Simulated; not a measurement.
PBE exchange is replaced step by step with exact exchange (0 % is PBE, 25 % PBE0; no dispersion term), basis def2-SVP. System: MnN tetraethynylporphyrin (C28H12MnN5). The state is a singlet with charge 0. Geometry: r2SCAN-D4/def2-SVP.

Geometry of the singlet:

```xyz
46

C    -4.729   -0.571    3.787
C    -3.780   -0.460    3.032
C    -2.671   -0.330    2.147
C    -2.852   -0.673    0.797
C    -4.093   -1.175    0.276
C    -3.891   -1.400   -1.054
C    -2.529   -1.033   -1.326
N    -1.894   -0.598   -0.187
C    -1.949   -1.134   -2.601
C    -2.760   -1.592   -3.679
C    -3.456   -1.982   -4.601
C    -0.606   -0.818   -2.862
C    -0.004   -0.966   -4.158
C     1.295   -0.572   -4.027
C     1.468   -0.188   -2.654
N     0.302   -0.351   -1.942
C     2.688    0.275   -2.135
C     3.797    0.399   -3.020
C     4.746    0.505   -3.777
C     2.871    0.611   -0.784
C     4.132    1.044   -0.248
C     3.929    1.270    1.082
C     2.547    0.972    1.340
N     1.906    0.559    0.195
C     1.965    1.083    2.612
C     2.775    1.538    3.692
C     3.468    1.927    4.616
C     0.625    0.754    2.876
C     0.043    0.829    4.188
C    -1.255    0.433    4.057
C    -1.448    0.122    2.668
N    -0.290    0.311    1.950
H    -5.567   -0.668    4.453
H    -4.991   -1.334    0.869
H    -4.586   -1.785   -1.797
H    -4.070   -2.324   -5.413
H    -0.522   -1.334   -5.041
H     2.081   -0.543   -4.779
H     5.582    0.599   -4.445
H     5.046    1.149   -0.829
H     4.640    1.602    1.836
H     4.078    2.271    5.431
H     0.578    1.140    5.082
H    -2.025    0.346    4.822
Mn   -0.098    0.350   -0.074
N    -0.493    1.744   -0.371
```

Single mean-field runs in def2-SVP are fitted with def2-universal-jkfit. The restricted singlet is unstable towards broken spin symmetry in Hartree–Fock (as tested in another run); at PBE-D4/def2-SVP, PBE with 5 % exact exchange/def2-SVP, PBE with 10 % exact exchange/def2-SVP, PBE with 15 % exact exchange/def2-SVP and others this wasn't settled. The order of the spin states hangs on the level: the triplet lies 0.51 eV below the singlet at PBE with 50 % exact exchange/def2-SVP, but 1.18 eV above it at PBE-D4/def2-SVP. The triplet is doubtful at PBE with 50 % exact exchange/def2-SVP (⟨S²⟩ 3.28, where a pure state has 2.00).

```tsv
exact exchange (%)	HOMO (eV)	LUMO (eV)	gap (eV)
0	-4.49	-3.42	1.06
5	-5.03	-3.34	1.70
10	-5.39	-3.25	2.14
15	-5.53	-3.16	2.37
25	-5.81	-2.98	2.83
35	-6.09	-2.80	3.30
50	-6.53	-2.53	4.01
```

Run times: 7 timed runs behind this (inputs of 46 atoms) needed 6 to 8 s of wall time each (median 7.5 s), on one NVIDIA H100 GPU, with 2 threads of AMD EPYC 7R13. For example: PBE-D4/def2-SVP single point, 6 s. Launch command: `dft run in.yaml --threads 2 --pin off --events-out ev --progress --plain --max-ram 22528MiB --backend cuda --devices 0, --max-vram 18GiB`. The hosts and some GPUs were shared, and the program was a development build.
